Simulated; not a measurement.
## Molecular dynamics of BF3H3N

The input (input.yaml):

```yaml
crystal:
  periodic: [false, false, false]
  atoms:
    - { symbol: B, position_ang: [-0.012148, 0.100184, 0.249504] }
    - { symbol: "N", position_ang: [-0.027048, 0.151106, 1.770767] }
    - { symbol: H, position_ang: [-0.806482, -0.299183, 2.216621] }
    - { symbol: H, position_ang: [0.834898, -0.094901, 2.224297] }
    - { symbol: F, position_ang: [1.162711, -0.093335, -0.325587] }
    - { symbol: F, position_ang: [-1.098541, -0.371429, -0.338414] }
    - { symbol: F, position_ang: [-0.221017, 1.805492, 0.325822] }
    - { symbol: H, position_ang: [-0.17787, 1.400464, 1.350691] }
basis:
  gaussian: { orbitals: def2-SVP }
hamiltonian:
  xc: hf
md:
  timestep: 0.5
  n_steps: 200
  ensemble: nve
  temperature: 300.0
  initial_velocities: maxwell_boltzmann
  seed: 2540
```

Launched with:

```bash
$ dft run input.yaml --threads 2 --pin off --max-ram 3072MiB --backend cpu --events-out ev --progress --plain --runs-dir out
```

It starts at the highest image of a converged band. Of that band: Neighbouring images differ by up to 1.2 eV, so the band resolves the path poorly. A vibrational analysis at the climbing image gives one clearly imaginary mode, 1516i cm⁻¹: a first-order saddle point.

Output, in part (one step line in 3, the closing report, with atoms numbered from 0):

```
md step     0: t =     0.00 fs  T =   300.0 K  F+E_penalty+E_count = -10314.28732762 eV  E_kin = 0.232668 eV  conserved = -10314.05465962 eV  (34 SCF iters)
md step     3: t =     1.50 fs  T =   141.2 K  F+E_penalty+E_count = -10314.16000241 eV  E_kin = 0.109473 eV  conserved = -10314.05052961 eV  (37 SCF iters)
md step     6: t =     3.00 fs  T =   150.0 K  F+E_penalty+E_count = -10314.16758781 eV  E_kin = 0.116296 eV  conserved = -10314.05129218 eV  (37 SCF iters)
md step     9: t =     4.50 fs  T =   263.8 K  F+E_penalty+E_count = -10314.25857086 eV  E_kin = 0.204585 eV  conserved = -10314.05398549 eV  (37 SCF iters)
md step    12: t =     6.00 fs  T =   117.8 K  F+E_penalty+E_count = -10314.14184386 eV  E_kin = 0.091352 eV  conserved = -10314.05049153 eV  (37 SCF iters)
md step    15: t =     7.50 fs  T =   175.8 K  F+E_penalty+E_count = -10314.18795546 eV  E_kin = 0.136342 eV  conserved = -10314.05161357 eV  (37 SCF iters)
md step    18: t =     9.00 fs  T =   298.1 K  F+E_penalty+E_count = -10314.28541059 eV  E_kin = 0.231221 eV  conserved = -10314.05418963 eV  (59 SCF iters)
md step    21: t =    10.50 fs  T =   176.2 K  F+E_penalty+E_count = -10314.18640607 eV  E_kin = 0.136650 eV  conserved = -10314.04975627 eV  (37 SCF iters)
md step    24: t =    12.00 fs  T =   324.4 K  F+E_penalty+E_count = -10314.30424563 eV  E_kin = 0.251617 eV  conserved = -10314.05262880 eV  (37 SCF iters)
md step    27: t =    13.50 fs  T =   419.6 K  F+E_penalty+E_count = -10314.37905114 eV  E_kin = 0.325434 eV  conserved = -10314.05361666 eV  (37 SCF iters)
md step    30: t =    15.00 fs  T =   325.6 K  F+E_penalty+E_count = -10314.30211365 eV  E_kin = 0.252502 eV  conserved = -10314.04961201 eV  (37 SCF iters)
md step    33: t =    16.50 fs  T =   525.1 K  F+E_penalty+E_count = -10314.46058756 eV  E_kin = 0.407239 eV  conserved = -10314.05334833 eV  (37 SCF iters)
md step    36: t =    18.00 fs  T =   589.8 K  F+E_penalty+E_count = -10314.51063543 eV  E_kin = 0.457432 eV  conserved = -10314.05320309 eV  (37 SCF iters)
md step    39: t =    19.50 fs  T =   530.9 K  F+E_penalty+E_count = -10314.46154851 eV  E_kin = 0.411761 eV  conserved = -10314.04978766 eV  (37 SCF iters)
md step    42: t =    21.00 fs  T =   749.6 K  F+E_penalty+E_count = -10314.63502734 eV  E_kin = 0.581328 eV  conserved = -10314.05369904 eV  (36 SCF iters)
md step    45: t =    22.50 fs  T =   773.1 K  F+E_penalty+E_count = -10314.65223433 eV  E_kin = 0.599549 eV  conserved = -10314.05268581 eV  (37 SCF iters)
md step    48: t =    24.00 fs  T =   732.7 K  F+E_penalty+E_count = -10314.61820310 eV  E_kin = 0.568217 eV  conserved = -10314.04998591 eV  (37 SCF iters)
md step    51: t =    25.50 fs  T =   941.6 K  F+E_penalty+E_count = -10314.78431804 eV  E_kin = 0.730297 eV  conserved = -10314.05402081 eV  (59 SCF iters)
md step    54: t =    27.00 fs  T =   925.4 K  F+E_penalty+E_count = -10314.76999170 eV  E_kin = 0.717668 eV  conserved = -10314.05232345 eV  (36 SCF iters)
md step    57: t =    28.50 fs  T =   895.9 K  F+E_penalty+E_count = -10314.74526569 eV  E_kin = 0.694828 eV  conserved = -10314.05043727 eV  (37 SCF iters)
md step    60: t =    30.00 fs  T =  1080.8 K  F+E_penalty+E_count = -10314.89195263 eV  E_kin = 0.838200 eV  conserved = -10314.05375282 eV  (37 SCF iters)
md step    63: t =    31.50 fs  T =  1047.8 K  F+E_penalty+E_count = -10314.86478358 eV  E_kin = 0.812603 eV  conserved = -10314.05218074 eV  (37 SCF iters)
md step    66: t =    33.00 fs  T =  1025.2 K  F+E_penalty+E_count = -10314.84530635 eV  E_kin = 0.795129 eV  conserved = -10314.05017735 eV  (38 SCF iters)
md step    69: t =    34.50 fs  T =  1216.6 K  F+E_penalty+E_count = -10314.99840525 eV  E_kin = 0.943584 eV  conserved = -10314.05482084 eV  (36 SCF iters)
md step    72: t =    36.00 fs  T =  1093.9 K  F+E_penalty+E_count = -10314.89944252 eV  E_kin = 0.848411 eV  conserved = -10314.05103107 eV  (37 SCF iters)
md step    75: t =    37.50 fs  T =  1108.5 K  F+E_penalty+E_count = -10314.91087022 eV  E_kin = 0.859684 eV  conserved = -10314.05118633 eV  (37 SCF iters)
md step    78: t =    39.00 fs  T =  1267.0 K  F+E_penalty+E_count = -10315.03720459 eV  E_kin = 0.982633 eV  conserved = -10314.05457144 eV  (37 SCF iters)
md step    81: t =    40.50 fs  T =  1117.3 K  F+E_penalty+E_count = -10314.91684621 eV  E_kin = 0.866541 eV  conserved = -10314.05030504 eV  (37 SCF iters)
md step    84: t =    42.00 fs  T =  1193.6 K  F+E_penalty+E_count = -10314.97762775 eV  E_kin = 0.925732 eV  conserved = -10314.05189610 eV  (59 SCF iters)
md step    87: t =    43.50 fs  T =  1294.7 K  F+E_penalty+E_count = -10315.05887660 eV  E_kin = 1.004098 eV  conserved = -10314.05477869 eV  (35 SCF iters)
md step    90: t =    45.00 fs  T =  1105.2 K  F+E_penalty+E_count = -10314.90633005 eV  E_kin = 0.857171 eV  conserved = -10314.04915870 eV  (37 SCF iters)
md step    93: t =    46.50 fs  T =  1258.3 K  F+E_penalty+E_count = -10315.02959407 eV  E_kin = 0.975852 eV  conserved = -10314.05374204 eV  (37 SCF iters)
md step    96: t =    48.00 fs  T =  1251.0 K  F+E_penalty+E_count = -10315.02352397 eV  E_kin = 0.970240 eV  conserved = -10314.05328439 eV  (37 SCF iters)
md step    99: t =    49.50 fs  T =  1097.6 K  F+E_penalty+E_count = -10314.90094078 eV  E_kin = 0.851251 eV  conserved = -10314.04968965 eV  (37 SCF iters)
md step   102: t =    51.00 fs  T =  1234.2 K  F+E_penalty+E_count = -10315.01118406 eV  E_kin = 0.957210 eV  conserved = -10314.05397372 eV  (37 SCF iters)
md step   105: t =    52.50 fs  T =  1155.0 K  F+E_penalty+E_count = -10314.94828926 eV  E_kin = 0.895799 eV  conserved = -10314.05249068 eV  (37 SCF iters)
md step   108: t =    54.00 fs  T =  1057.3 K  F+E_penalty+E_count = -10314.87028227 eV  E_kin = 0.820012 eV  conserved = -10314.05027025 eV  (37 SCF iters)
md step   111: t =    55.50 fs  T =  1197.2 K  F+E_penalty+E_count = -10314.98253652 eV  E_kin = 0.928478 eV  conserved = -10314.05405827 eV  (36 SCF iters)
md step   114: t =    57.00 fs  T =  1098.6 K  F+E_penalty+E_count = -10314.90391839 eV  E_kin = 0.852040 eV  conserved = -10314.05187802 eV  (37 SCF iters)
md step   117: t =    58.50 fs  T =  1051.2 K  F+E_penalty+E_count = -10314.86569232 eV  E_kin = 0.815297 eV  conserved = -10314.05039533 eV  (59 SCF iters)
md step   120: t =    60.00 fs  T =  1204.2 K  F+E_penalty+E_count = -10314.98845120 eV  E_kin = 0.933941 eV  conserved = -10314.05451005 eV  (36 SCF iters)
md step   123: t =    61.50 fs  T =  1075.9 K  F+E_penalty+E_count = -10314.88549189 eV  E_kin = 0.834415 eV  conserved = -10314.05107703 eV  (37 SCF iters)
md step   126: t =    63.00 fs  T =  1091.1 K  F+E_penalty+E_count = -10314.89755150 eV  E_kin = 0.846247 eV  conserved = -10314.05130478 eV  (37 SCF iters)
md step   129: t =    64.50 fs  T =  1236.0 K  F+E_penalty+E_count = -10315.01308709 eV  E_kin = 0.958593 eV  conserved = -10314.05449435 eV  (36 SCF iters)
md step   132: t =    66.00 fs  T =  1089.1 K  F+E_penalty+E_count = -10314.89492475 eV  E_kin = 0.844689 eV  conserved = -10314.05023590 eV  (37 SCF iters)
md step   135: t =    67.50 fs  T =  1169.9 K  F+E_penalty+E_count = -10314.95913088 eV  E_kin = 0.907320 eV  conserved = -10314.05181066 eV  (38 SCF iters)
md step   138: t =    69.00 fs  T =  1276.4 K  F+E_penalty+E_count = -10315.04488854 eV  E_kin = 0.989958 eV  conserved = -10314.05493011 eV  (36 SCF iters)
md step   141: t =    70.50 fs  T =  1080.3 K  F+E_penalty+E_count = -10314.88681665 eV  E_kin = 0.837822 eV  conserved = -10314.04899493 eV  (38 SCF iters)
md step   144: t =    72.00 fs  T =  1239.6 K  F+E_penalty+E_count = -10315.01521060 eV  E_kin = 0.961354 eV  conserved = -10314.05385680 eV  (38 SCF iters)
md step   147: t =    73.50 fs  T =  1235.8 K  F+E_penalty+E_count = -10315.01161662 eV  E_kin = 0.958418 eV  conserved = -10314.05319838 eV  (38 SCF iters)
md step   150: t =    75.00 fs  T =  1091.6 K  F+E_penalty+E_count = -10314.89605813 eV  E_kin = 0.846619 eV  conserved = -10314.04943888 eV  (37 SCF iters)
md step   153: t =    76.50 fs  T =  1255.9 K  F+E_penalty+E_count = -10315.02818852 eV  E_kin = 0.974038 eV  conserved = -10314.05415076 eV  (37 SCF iters)
md step   156: t =    78.00 fs  T =  1174.1 K  F+E_penalty+E_count = -10314.96322429 eV  E_kin = 0.910611 eV  conserved = -10314.05261299 eV  (37 SCF iters)
md step   159: t =    79.50 fs  T =  1055.9 K  F+E_penalty+E_count = -10314.86896837 eV  E_kin = 0.818885 eV  conserved = -10314.05008368 eV  (37 SCF iters)
md step   162: t =    81.00 fs  T =  1191.0 K  F+E_penalty+E_count = -10314.97810391 eV  E_kin = 0.923728 eV  conserved = -10314.05437578 eV  (37 SCF iters)
md step   165: t =    82.50 fs  T =  1060.5 K  F+E_penalty+E_count = -10314.87402110 eV  E_kin = 0.822517 eV  conserved = -10314.05150443 eV  (37 SCF iters)
md step   168: t =    84.00 fs  T =  1005.2 K  F+E_penalty+E_count = -10314.83024862 eV  E_kin = 0.779607 eV  conserved = -10314.05064182 eV  (37 SCF iters)
md step   171: t =    85.50 fs  T =  1137.2 K  F+E_penalty+E_count = -10314.93609637 eV  E_kin = 0.881972 eV  conserved = -10314.05412394 eV  (37 SCF iters)
md step   174: t =    87.00 fs  T =  1014.7 K  F+E_penalty+E_count = -10314.83836169 eV  E_kin = 0.786996 eV  conserved = -10314.05136561 eV  (37 SCF iters)
md step   177: t =    88.50 fs  T =  1015.7 K  F+E_penalty+E_count = -10314.83885682 eV  E_kin = 0.787702 eV  conserved = -10314.05115489 eV  (37 SCF iters)
md step   180: t =    90.00 fs  T =  1157.7 K  F+E_penalty+E_count = -10314.95224747 eV  E_kin = 0.897872 eV  conserved = -10314.05437593 eV  (37 SCF iters)
md step   183: t =    91.50 fs  T =  1019.5 K  F+E_penalty+E_count = -10314.84114413 eV  E_kin = 0.790657 eV  conserved = -10314.05048737 eV  (37 SCF iters)
md step   186: t =    93.00 fs  T =  1088.3 K  F+E_penalty+E_count = -10314.89566828 eV  E_kin = 0.844077 eV  conserved = -10314.05159119 eV  (37 SCF iters)
md step   189: t =    94.50 fs  T =  1210.0 K  F+E_penalty+E_count = -10314.99336381 eV  E_kin = 0.938398 eV  conserved = -10314.05496549 eV  (36 SCF iters)
md step   192: t =    96.00 fs  T =  1013.7 K  F+E_penalty+E_count = -10314.83552719 eV  E_kin = 0.786214 eV  conserved = -10314.04931336 eV  (37 SCF iters)
md step   195: t =    97.50 fs  T =  1145.1 K  F+E_penalty+E_count = -10314.94140380 eV  E_kin = 0.888079 eV  conserved = -10314.05332525 eV  (37 SCF iters)
md step   198: t =    99.00 fs  T =  1167.3 K  F+E_penalty+E_count = -10314.95904377 eV  E_kin = 0.905311 eV  conserved = -10314.05373309 eV  (37 SCF iters)
md step   200: t =   100.00 fs  T =  1021.2 K  F+E_penalty+E_count = -10314.84187969 eV  E_kin = 0.792019 eV  conserved = -10314.04986048 eV  (59 SCF iters)
Total energy: -10314.84187969 eV, -379.0634474276 hartree
Atom 0 at     0.068828    -0.573389     0.539945 Å, force    -0.160637    -0.959244    -0.142783 eV/Å
Atom 1 at     0.087026    -1.016347     1.880284 Å, force     4.582770     0.851681    -0.345995 eV/Å
Atom 2 at    -0.655796    -1.385776     2.359657 Å, force    -2.080790    -0.752523     0.899632 eV/Å
Atom 3 at     0.997284    -1.166704     2.405167 Å, force    -2.182672     0.541291    -1.465269 eV/Å
Atom 4 at     1.145258    -0.274638    -0.166027 Å, force     0.030410     0.127695     0.714488 eV/Å
Atom 5 at    -1.053140    -0.585297    -0.156682 Å, force    -0.189143     0.222797     0.323442 eV/Å
Atom 6 at    -0.358343     3.432711    -0.227478 Å, force     0.934620    -0.652323    -1.048616 eV/Å
Atom 7 at    -0.882995     3.783959     0.386051 Å, force    -0.934557     0.620625     1.065101 eV/Å
Dipole moment:    -0.180927    -0.018120     0.846432 e Å
```

The run went to its last step. The conserved energy stayed within 0.71 meV per atom of its start (net change 0.6 meV per atom), so the integration is sound. The kinetic energy rose, since the run started high on the potential surface and went downhill. It ends in pieces (BF2H2N + FH), so much of that is their flight and rotation, not heat. A run of 0.1 ps of so small a system gives no equilibrium averages. The orbitals stay closed-shell, which can raise the energy where a bond breaks towards radicals; this wasn't checked here.

Between its relaxed ends the band would form B1–F7, N2–H8 and break F7–H8. These pairs go: B1–F7 1.72 → 4.10 Å, N2–H8 1.33 → 5.12 Å, F7–H8 1.10 → 0.88 Å. In the last frame they stand as before the step (other bonds may differ from the relaxed reactants and products). It ends as BF2H2N + FH. Pairs count as bonded within 1.25 times the sum of covalent radii (0.12 Å more for H–H).

Last frame:

```xyz
8
Properties=species:S:1:pos:R:3
B 0.069 -0.573 0.540
N 0.087 -1.016 1.880
H -0.656 -1.386 2.360
H 0.997 -1.167 2.405
F 1.145 -0.275 -0.166
F -1.053 -0.585 -0.157
F -0.358 3.433 -0.228
H -0.883 3.784 0.386
```

The run took 2.4 min on 2 threads of Arm Neoverse V1 (shared host), peak memory 0.14 GiB.
